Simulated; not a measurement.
`[CH3][AlH][GeH2][CH3]` + `N=CCO` → `COCC=N` + `[CH3][AlH][GeH3]`  (substitution at a C–Ge bond)

Gas-phase electronic energies from the program, PBE0-D4/def2-TZVP geometries. CCSD(T)/CBS adds triple-zeta CCSD(T) − MP2 to the extrapolated MP2 energy (def2 sets, frozen cores). Functionals use def2-TZVPP. B3LYP here is the variant with VWN-RPA as its local correlation; programs differ in this. For Ge outer-core shells are correlated without core-valence functions, which leaves a few kJ/mol of doubt a bond. Scalar relativity is left out up to krypton. Each species was taken in one conformer, which may not be the lowest.

`[CH3][AlH][GeH2][CH3]`:

Z-matrix (Å, degrees):
```
C
Al 1 1.955
H 1 1.092 2 113.3
H 1 1.096 2 110.6 3 121.5
H 1 1.096 2 110.5 3 -121.4
Ge 2 2.484 1 119.9 3 -179.2
H 2 1.593 1 120.7 3 0.8
C 6 1.969 2 114.3 1 -0.8
H 6 1.549 2 110.8 1 121.2
H 6 1.549 2 110.9 1 -122.8
H 8 1.091 6 110.3 2 -60.0
H 8 1.091 6 110.4 2 179.9
H 8 1.091 6 110.3 2 59.7
```

`N=CCO`:

Z-matrix (Å, degrees):
```
C
C 1 1.493
O 1 1.390 2 112.2
H 1 1.101 2 108.1 3 122.8
H 1 1.101 2 108.2 3 -122.8
N 2 1.262 1 118.7 3 0.0
H 2 1.096 1 116.8 3 -180.0
H 3 0.971 1 105.3 2 0.0
H 6 1.016 2 112.9 1 180.0
```

`COCC=N`:

```xyz
12

C     1.389   -0.949    0.082
O     0.966   -0.027   -0.892
C    -0.039    0.829   -0.425
C    -1.353    0.125   -0.212
N    -2.172    0.301    0.732
H     2.174   -1.557   -0.369
H     0.573   -1.606    0.409
H     1.796   -0.436    0.964
H     0.265    1.339    0.503
H    -0.174    1.592   -1.200
H    -1.612   -0.602   -0.989
H    -1.814    0.992    1.396
```

`[CH3][AlH][GeH3]`:

```xyz
10

C    -0.544    1.756    0.626
Al    0.716    0.274    0.476
Ge    0.129   -1.754   -0.829
H    -1.463    1.424    1.122
H    -0.145    2.603    1.187
H    -0.846    2.112   -0.364
H     2.139    0.326    1.187
H     1.131   -2.015   -1.974
H    -1.270   -1.699   -1.478
H     0.152   -3.027    0.046
```

| species | B3LYP-D4 energy (Eh) |
| --- | --- |
| `[CH3][AlH][GeH2][CH3]` | -2401.19565 |
| `N=CCO` | -209.27078 |
| `COCC=N` | -248.58290 |
| `[CH3][AlH][GeH3]` | -2361.85386 |

(1) Work out ΔE.

Largest T1 diagnostic among the species: 0.012.

## Answers

(1) ΔE = (-248.58290) + (-2361.85386) − (-2401.19565) − (-209.27078) = 0.02967 Eh = +77.9 kJ/mol. CCSD(T)/CBS gives +84.9 kJ/mol.

In def2-TZVPP, CCSD(T) changes the Hartree–Fock value by +14.1 kJ/mol (the triples alone add +1.1 kJ/mol) and MP2 changes it by +23.1 kJ/mol.

Wall times of runs on species here (9 to 13 atoms): PBE0-D4/def2-TZVPP single point (4 runs), 2.4 to 3.9 s each on 2 to 4 threads; B3LYP-D4/def2-TZVPP single point (4 runs), 3.3 to 6.5 s each on 2 to 4 threads; PBE0-D4/def2-TZVP relaxation (4 runs), 15 to 29 s each on 2 to 4 threads; PBE0-D4/def2-TZVP vibrational analysis (2 runs), 1.7 to 2 min each on 2 threads; CCSD(T)/def2-TZVPP single point (4 runs), 45 s to 4.2 min each on 2 to 4 threads. The processor was Arm Neoverse V1 (where recorded). Some hosts were shared, so the times are rough. The program was a development build.
